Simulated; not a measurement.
Results at the PBE0-D4/def2-TZVP geometry: HOMO energy (PBE0/def2-TZVPP) -5.52 eV; size of the dipole moment (B3LYP/def2-TZVPP) 1.20 D; HOMO–LUMO gap (B3LYP/def2-TZVPP) 6.06 eV.

Each molecule was computed in one conformer, which needn't be the lowest.

(1) Which molecule gave them?
A. `C[SiH](N)S`
B. `OBC[SiH3]`
C. `[SiH3]C1O[SiH2]O1`
D. `CC(C)=CN`

## Answers

(1) D. The others give `[SiH3]C1O[SiH2]O1`: -7.49, 0.46, 6.39; `C[SiH](N)S`: -7.11, 1.85, 7.16; `OBC[SiH3]`: -8.54, 1.27, 7.95.

B3LYP here is the variant with VWN-RPA as its local correlation; programs differ in this.

Wall-clock time of a run on species here: PBE0-D4/def2-TZVP vibrational analysis, 3.4 min. It ran on 2 threads of Intel Xeon Platinum 8259CL. Shared host; development build.
